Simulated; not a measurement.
Consider the formal exchange of groups at a Te–B bond: `ClB[TeH]` + `[CH3][AlH][CH3]` → `[CH3][AlH][CH2][TeH]` + `BCl`.

Program: an electronic-structure code. Geometries: PBE0-D4/def2-TZVP. ΔE: electronic, gas phase. CCSD(T)/CBS adds triple-zeta CCSD(T) − MP2 to the extrapolated MP2 energy (def2 sets, frozen cores). This one scheme is used for every species. Functionals use def2-TZVPP. Elements past krypton have def2 core potentials. For Te outer-core shells are correlated without core-valence functions, which leaves a few kJ/mol of doubt a bond. One conformer a species, not always the lowest. Close contacts that the SMILES don't draw, and that count in the energies: Te···Al 2.86 Å in `[CH3][AlH][CH2][TeH]`.

Is it downhill or uphill in electronic energy at CCSD(T)/CBS, and by how much? (An estimate is asked.)

The calculation gave: Uphill: ΔE = +0.70 eV.

What do these levels give: r2SCAN-D4, PBE0-D4, ωB97X-V, PBE0, HF/def2-QZVPP, MP2/def2-QZVPP? (Estimate.)

The calculation gave: r2SCAN-D4 0.80, PBE0-D4 0.79, ωB97X-V 0.76, PBE0 0.83, HF/def2-QZVPP 0.77, MP2/def2-QZVPP 0.72 eV.

Largest T1 diagnostic among the species: 0.014.

The D4 term adds −0.06 eV with B3LYP and −0.04 eV with PBE0; it sums over pairs of atoms, weighted by their polarisabilities, and B3LYP, whose exchange is more repulsive, gets the larger term. In def2-TZVPP, CCSD(T) changes the Hartree–Fock value by −0.05 eV (the triples alone add −0.02 eV) and MP2 changes it by −0.04 eV.

B3LYP here is the variant with VWN-RPA as its local correlation; programs differ in this.

Wall times of runs on species here (4 to 11 atoms): PBE0-D4/def2-TZVPP single point (4 runs), 0.55 to 3.4 s each on 2 to 4 threads; CCSD(T)/def2-QZVPP single point, 6.5 s on 2 threads; MP2/def2-QZVPP single point (3 runs), 9 to 25 s each on 2 to 4 threads; PBE0-D4/def2-TZVP vibrational analysis (3 runs), 3.1 to 90 s each on 2 threads. They ran on Arm Neoverse V1 or Arm Neoverse V2 (where recorded). Some hosts were shared with other jobs. The program was a development build.
